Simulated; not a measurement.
A set of 12 reactions (ligand exchange), with CCSD(T)/CBS values in kJ/mol:

```
                                                                  reaction      ΔE
                                        `CB1C=C1` + HCl → `ClB1C=C1` + CH₄   -72.1
                                        `CS[Si]N` + NH₃ → `N[Si]N` + CH₃SH    10.6
                                 `CB[SiH2]BC` + `BS` → `BS[SiH2]BC` + `BC`   -64.2
                   `OC#[C][GeH3]` + `NB(O)Cl` → `NB(Cl)[O][GeH3]` + `C#CO`     5.5
`[AlH2][InH][Cl]` + `O[Si](O)(O)O` → `O[Si](O)(O)[O][AlH2]` + `[Cl][InH2]`  -109.1
                 `C[Si](O)(O)Br` + `O[SiH3]` → `C[Si](O)(Br)O[SiH3]` + H₂O   -24.4
             `NC([TeH])[SiH2]F` + `N=C(N)S` → `N=C(S)N[SiH2]F` + `NC[TeH]`   -55.5
                                  `CS[Si]N` + `CNC` → `CN(C)[Si]N` + CH₃SH     4.6
                              `C[S][Ge][Cl]` + NH₃ → `C[S][Ge][NH2]` + HCl    59.1
   `NC([TeH])[SiH2]F` + `N[Si](O)(O)F` → `O[Si](O)(F)N[SiH2]F` + `NC[TeH]`   -62.7
                              `C[Se]B(C)F` + `C=N` → `C=NB(C)F` + `C[SeH]`    -6.6
                             `CNP` + `CCN[SiH3]` → `CCN([SiH3])P` + CH₃NH₂   -13.3
```

Program: an electronic-structure code. Geometries: PBE0-D4/def2-TZVP. ΔE: electronic, gas phase. CBS: MP2 limit from def2 TZ/QZ plus the TZ coupled-cluster correction, frozen cores. This one scheme is used for every species. Functionals use def2-TZVPP. B3LYP here is the variant with VWN-RPA as its local correlation; programs differ in this. def2 core potentials past Kr. For Br, Ge, In, Se, Te outer-core shells are correlated without core-valence functions, which leaves a few kJ/mol of doubt a bond. Scalar relativity is left out up to krypton. Each species was taken in one conformer, which may not be the lowest.

Give the mean, mean absolute and largest difference (level minus CCSD(T)/CBS, kJ/mol) for: r2SCAN-D4, PBE0-D4, B2PLYP, PBE, r2SCAN, PBE0, B3LYP, HF/def2-TZVPP, MP2/def2-TZVPP, SCS-MP2/def2-TZVPP, CCSD(T)/def2-TZVPP, SCS-MP2/def2-QZVPP, HF/CBS(def2), CCSD/CBS(def2). (An estimate is asked.)

The program gave:
| level | mean | mean absolute | largest |
| --- | --- | --- | --- |
| r2SCAN-D4 | 3.4 | 5.6 | 9.9 |
| PBE0-D4 | 5.3 | 6.7 | 12.0 |
| B2PLYP | -0.5 | 4.0 | -11.2 |
| PBE | 9.6 | 11.9 | 19.9 |
| r2SCAN | 3.8 | 6.1 | 9.7 |
| PBE0 | 6.2 | 8.2 | 13.9 |
| B3LYP | 1.3 | 6.5 | -19.7 |
| HF/def2-TZVPP | -7.9 | 12.0 | -27.8 |
| MP2/def2-TZVPP | -1.5 | 3.0 | -7.8 |
| SCS-MP2/def2-TZVPP | -3.5 | 4.3 | -8.2 |
| CCSD(T)/def2-TZVPP | -1.1 | 2.4 | -4.2 |
| SCS-MP2/def2-QZVPP | -3.3 | 3.7 | -8.5 |
| HF/CBS(def2) | -9.1 | 12.6 | -29.2 |
| CCSD/CBS(def2) | -1.5 | 2.2 | -5.3 |

The largest T1 diagnostic in the set is 0.015, for `BS` (customary mark 0.02).

CCSD(T)/CBS is a level of theory with its own doubt, and the functionals carry their triple-zeta basis error, so these figures describe this set and don't rank the functionals.

Wall times of runs on species here (2 to 15 atoms): PBE0-D4/def2-TZVPP single point (42 runs), 0.2 to 14 s each on 2 to 4 threads, plus one NVIDIA H100 GPU for 3 of the runs; CCSD(T)/def2-QZVPP single point (12 runs), 0.95 to 34 s each on 2 to 4 threads, plus one NVIDIA H100 GPU for 3 of the runs; PBE0-D4/def2-TZVP relaxation (42 runs), 0.65 s to 3.8 min each on 2 to 4 threads, plus one NVIDIA H100 GPU for 6 of the runs; PBE0-D4/def2-TZVP vibrational analysis (34 runs), 0.8 s to 6 min each on 2 to 4 threads, plus one NVIDIA H100 GPU for one of the runs. They ran on various AMD EPYC, Arm Neoverse and Intel Xeon processors (where recorded). Some hosts and some GPUs were shared, and the program was a development build.
